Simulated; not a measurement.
The numbers below are computed, except where a source is named.
Kinetic energies: the exact non-interacting value of the Kohn-Sham orbitals and orbital-free approximations, in hartree. Species: C2+ [He] 2s2; Ba [Xe] 6s2; Yb [Xe] 4f14 6s2. Code: a radial shooting solver on a logarithmic mesh with Libxc functionals. Model: non-relativistic Kohn-Sham, exchange-only PBE, spin-polarised, spherical densities, point nucleus. Every spin shell is full or empty, so the densities are truly spherical. Functionals are evaluated on that one density, not self-consistently.

| functional | C2+ | Ba | Yb |
|---|---|---|---|
| exact | 36.3654 | 7882.72 | 13391.2 |
| Thomas-Fermi | 32.548 | 7476.5 | 12736 |
| TF + vW | 65.516 | 10634 | 17702 |
| TF + vW/9 | 36.211 | 7827.3 | 13288 |
| TF + vW/5 | 39.142 | 8107.9 | 13729 |
| revAPBEK | 36.514 | 7902.3 | 13408 |
| Perdew 92 | 36.218 | 7828.0 | 13289 |
| LKT | 55.192 | 9328.4 | 15627 |
| PG1 | 52.539 | 9015.6 | 15134 |
| Ernzerhof | 36.930 | 7847.7 | 13318 |

Cost: 3 timed runs behind this took 0.08 to 0.32 s of wall time each, on one thread (processor not recorded).
